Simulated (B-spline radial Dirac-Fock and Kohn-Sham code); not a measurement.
Two-hole binding energies of Pa¹³⁺

System: protactinium as Pa¹³⁺, 1s2 2s2 2p6 3s2 3p6 3d10 4s2 4p6 4d10 4f14 5s2 5p6 5d10.

Input file task.json (cfg lists n, l and occupation; rrms is the nuclear radius in fm):

```json
{"items": [{
  "Z": 91,
  "q": 13,
  "cfg": [[1, 0, 2], [2, 0, 2], [2, 1, 6], [3, 0, 2], [3, 1, 6], [3, 2, 10], [4, 0, 2], [4, 1, 6], [4, 2, 10], [4, 3, 14], [5, 0, 2], [5, 1, 6], [5, 2, 10]],
  "A": 231,
  "rrms": 5.6995,
  "do": ["binding", "quiet", "double"]
}]}
```

Command: `python xray_run.py task.json out`

Model: Dirac-Fock energy differences between relaxed states, corrected for Breit and QED terms. Program: a radial atomic solver. U is the two-hole binding energy less the two single-hole energies, the effective repulsion of the holes after relaxation. Each two-hole energy is an average over J within one jj subconfiguration.

```
          holes  E(a) (eV)  E(b) (eV)  E(ab) (eV)  U (eV)
           1s⁻²   112810.6   112810.6    227616.8  1995.6
   1s⁻¹ 3p3/2⁻¹   112810.6     4394.2    117361.2   156.4
   1s⁻¹ 3d5/2⁻¹   112810.6     3657.1    116610.6   143.0
           2s⁻²    21328.9    21328.9     42983.2   325.5
   2s⁻¹ 3p3/2⁻¹    21328.9     4394.2     25853.7   130.6
   2s⁻¹ 3d5/2⁻¹    21328.9     3657.1     25126.0   140.1
2p1/2⁻¹ 3p3/2⁻¹    20528.2     4394.2     25059.9   137.6
2p1/2⁻¹ 3d5/2⁻¹    20528.2     3657.1     24329.1   143.8
2p3/2⁻¹ 3p1/2⁻¹    16945.3     5224.7     22318.9   148.8
        3d3/2⁻²     3824.2     3824.2      7761.5   113.1
4d3/2⁻¹ 4d5/2⁻¹      962.8      922.7      1933.8    48.3
        4f7/2⁻²      568.6      568.6      1185.8    48.6
5p1/2⁻¹ 5p3/2⁻¹      452.1      400.5       880.6    28.0
        5p3/2⁻²      400.5      400.5           ?       ?
```

Question: Give the missing two-hole energy and U.

Answer: E(ab) = 828.5 eV and U = 27.6 eV.

Values without a named source are computed, but for edge energies of neutral atoms, which are taken from tables.
